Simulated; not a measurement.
All-electron atom: Pa4.5+ in [Hg] 5f(up 1, down 1) 6p(up 2.5, down 2) (fractional occupations, a model configuration).

Method: scalar-relativistic Kohn-Sham, SCAN, spin-polarised, spherical densities, finite nucleus; meta-GGA in the generalised Kohn-Sham scheme; Fermi nuclear charge, rms radius 5.6995 fm; computed with a radial shooting solver on a logarithmic mesh with Libxc functionals.

Energy parts (hartree):
total: -27190.4390
kinetic: 31798.6638
electron-nucleus: -68534.2253
Hartree: 10007.9021
exchange-correlation: -462.7796

Orbitals (lengths in bohr, moments of r in powers of bohr; <r^-3> diverges for s and p1/2):
orbital  occ.  eigenvalue (hartree)  <r^-3>
1s up       1             -4154.716       -
1s down     1             -4154.715       -
2s up       1             -776.2118       -
2s down     1             -776.2113       -
2p up       3             -647.7367   45370
2p down     3             -647.7360   45370
3s up       1             -196.9794       -
3s down     1             -196.9787       -
3p up       3             -161.0525   10970
3p down     3             -161.0518   10970
3d up       5             -129.1840    1228
3d down     5             -129.1832    1228
4s up       1             -51.28439       -
4s down     1             -51.28355       -
4p up       3             -39.49577    2864
4p down     3             -39.49503    2864
4d up       5             -27.36918   292.2
4d down     5             -27.36816   292.2
4f up       7             -14.49653   64.70
4f down     7             -14.49517   64.70
5s up       1             -12.51853       -
5s down     1             -12.51799       -
5p down     3              -8.90999   660.0
5p up       3              -8.90966   660.4
5d up       5              -5.02067   54.82
5d down     5              -5.01947   54.86
6s up       1              -3.21132       -
6s down     1              -3.18082       -
6p up     2.5              -2.29779   119.9
6p down     2              -2.26683   119.6
5f up       1              -1.56672   5.568
5f down     1              -1.56402   5.554

The highest occupied level is 5f down at -42.559 eV. The electron density at the nucleus is 6.295e+06 e/bohr^3 (large components only). Spin moment in Bohr magnetons: 0.5. The density falls to 0.001 e/bohr^3 at r = 3.40 bohr.

Run time: the run behind this took 0.33 s of wall time on one thread (processor not recorded).
